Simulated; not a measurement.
Input (RPA@PBE/def2-QZVPP): A basis named .json is the Basis Set Exchange file of that set.

Input:
```yaml
crystal:
  periodic: [false, false, false]
  atoms:
    - {symbol: Ge, position_ang: [-0.00000000, -0.00000000, -1.54512964]}
    - {symbol: Te, position_ang: [0.00000000, 0.00000000, 0.95084901]}
basis:
  gaussian:
    orbitals: def2-QZVPP.json
hamiltonian:
  xc: pbe
total_charge: -1
magnetization: {spin_polarized: true, initial_magnetization: 1}
correlation: {method: rpa, electrons: outside_noble_gas}
```

End of the output:

```
integrals: 0.28 GiB planned
1141 factors; integrals over basis functions are off by at most 6.2e-4 eV
mean field: 0.69 GiB planned
mean field evaluation 1: about -63804.8607 eV, gradient 2.1e1 eV
mean field evaluation 2: about -63804.8559 eV, gradient 2.1e1 eV
mean field evaluation 4: about -63803.9138 eV, gradient 1.8e1 eV
mean field evaluation 8: about -63806.0747 eV, gradient 1.1e-1 eV
mean field evaluation 16: about -63806.0747 eV, gradient 1.1e-3 eV
mean field evaluation 32: about -63805.8486 eV, gradient 2.5e0 eV
mean field evaluation 64: about -63802.8941 eV, gradient 2.3e-6 eV
mean field evaluation 96: about -63804.7347 eV, gradient 6.6e0 eV
mean field -63806.07471046 eV, -2344.8299962987 hartree, gradient 5.1e-6 eV, S^2 0.755236; 9 other end points of the search recorded, 0 dependent functions left out
23 core orbitals not correlated
reference -63740.75985348 eV, -2342.4297195764 hartree; 6, 5 occupied and 142, 143 virtual orbitals, 1141 factors
Total energy: -63752.56753304 eV, -2342.8636437970 hartree
```
